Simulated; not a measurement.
The numbers below are computed, except where a source is named.
The actinium ion Ac+, 88 electrons, occupied as [Rn] 7s2 (the NIST ground configuration).

Level of theory: scalar-relativistic Kohn-Sham, PBE, spin-polarised, spherical densities, point nucleus (a radial shooting solver on a logarithmic mesh with Libxc functionals).

Energy parts (Ry):
| part | energy |
|---|---|
| total | -51407.3785 |
| kinetic | 59735.2140 |
| electron-nucleus | -129478.1668 |
| Hartree | 19224.7289 |
| exchange-correlation | -889.1546 |

Orbitals (lengths in bohr, moments of r in powers of bohr; r(max) is where P^2 peaks):
| orbital | occ. | eigenvalue (Ry) | <r^2> | <r^4> | r(max) |
|---|---|---|---|---|---|
| 1s | 2 | -7874.046 | 0.0002867 | 2.325e-07 | 0.008602 |
| 2s | 2 | -1454.023 | 0.004304 | 0.00003237 | 0.05075 |
| 2p | 6 | -1220.455 | 0.003791 | 0.00002864 | 0.04303 |
| 3s | 2 | -362.9824 | 0.02758 | 0.001146 | 0.1434 |
| 3p | 6 | -297.6052 | 0.02926 | 0.001339 | 0.1455 |
| 3d | 10 | -238.1507 | 0.02431 | 0.001031 | 0.1188 |
| 4s | 2 | -90.59012 | 0.1286 | 0.02367 | 0.3202 |
| 4p | 6 | -69.21784 | 0.1492 | 0.03252 | 0.3409 |
| 4d | 10 | -46.77619 | 0.1639 | 0.04157 | 0.3446 |
| 4f | 14 | -22.63294 | 0.1688 | 0.05185 | 0.3020 |
| 5s | 2 | -19.84040 | 0.5696 | 0.4564 | 0.6738 |
| 5p | 6 | -13.39774 | 0.7266 | 0.7582 | 0.7486 |
| 5d | 10 | -6.41490 | 1.049 | 1.685 | 0.8568 |
| 6s | 2 | -3.50346 | 2.840 | 11.56 | 1.461 |
| 6p | 6 | -1.98615 | 4.300 | 27.50 | 1.744 |
| 7s | 2 | -0.68135 | 17.25 | 430.1 | 3.547 |

The highest occupied level is 7s at -9.270 eV. Summed over all electrons, <r^2> = 87.64 bohr^2, which gives a Langevin (diamagnetic) susceptibility term of -69.4 x 10^-6 cm^3/mol. The density falls to 0.001 e/bohr^3 at r = 5.14 bohr.

Time and hardware: the run behind this took 0.36 s on one thread (processor not recorded).
